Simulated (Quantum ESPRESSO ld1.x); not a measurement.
All-electron atom: the neptunium ion Np+ in [Hg] 5f4 6p5.5 6d1 7s1.5 (fractional occupations, a model configuration). Method: scalar-relativistic Kohn-Sham, exchange-only LDA, spin-polarised, spherical densities, point nucleus; open shells are filled with parallel spins first; computed with ld1.x of Quantum ESPRESSO 7.5.

Unscreened Slater integrals over Kohn-Sham orbitals (eV). They are taken over the spin-up orbitals.

| integral | value |
|---|---|
| F0(6d,6d) | 8.8175 |
| F2(6d,6d) | 4.6340 |
| F4(6d,6d) | 3.0681 |
| F0(6d,7s) | 7.5421 |
| G2(6d,7s) | 2.9112 |
| F0(6d,5f) | 10.857 |
| F2(6d,5f) | 3.6884 |
| F4(6d,5f) | 2.0007 |
| G1(6d,5f) | 2.3507 |
| G3(6d,5f) | 1.7095 |
| G5(6d,5f) | 1.2735 |
| F0(6d,6p) | 10.436 |
| F2(6d,6p) | 4.7941 |
| G1(6d,6p) | 5.0711 |
| G3(6d,6p) | 3.1746 |
| F0(7s,7s) | 6.8479 |
| F0(7s,5f) | 8.5552 |
| G3(7s,5f) | 0.62241 |
| F0(7s,6p) | 8.3201 |
| G1(7s,6p) | 0.87019 |
| F0(5f,5f) | 18.119 |
| F2(5f,5f) | 8.8911 |
| F4(5f,5f) | 5.7529 |
| F6(5f,5f) | 4.2029 |
| F0(5f,6p) | 15.286 |
| F2(5f,6p) | 7.0288 |
| G2(5f,6p) | 5.0046 |
| G4(5f,6p) | 3.6369 |
| F0(6p,6p) | 13.899 |
| F2(6p,6p) | 7.5904 |

Derived for the open shells (J is the average intra-shell exchange parameter used in DFT+U). 5f: F4/F2 = 0.647, F6/F2 = 0.473, J = (286 F2 + 195 F4 + 250 F6)/6435 = 0.7328 eV. 6p: J = F2/5 = 1.518 eV. 6d: Racah B = F2/49 - 5 F4/441 = 0.05979 eV, C = 35 F4/441 = 0.2435 eV, C/B = 4.07, F4/F2 = 0.662, J = (F2 + F4)/14 = 0.5502 eV.

Run time: the calculation behind this took 1.1 s of wall time on one thread (processor not recorded).
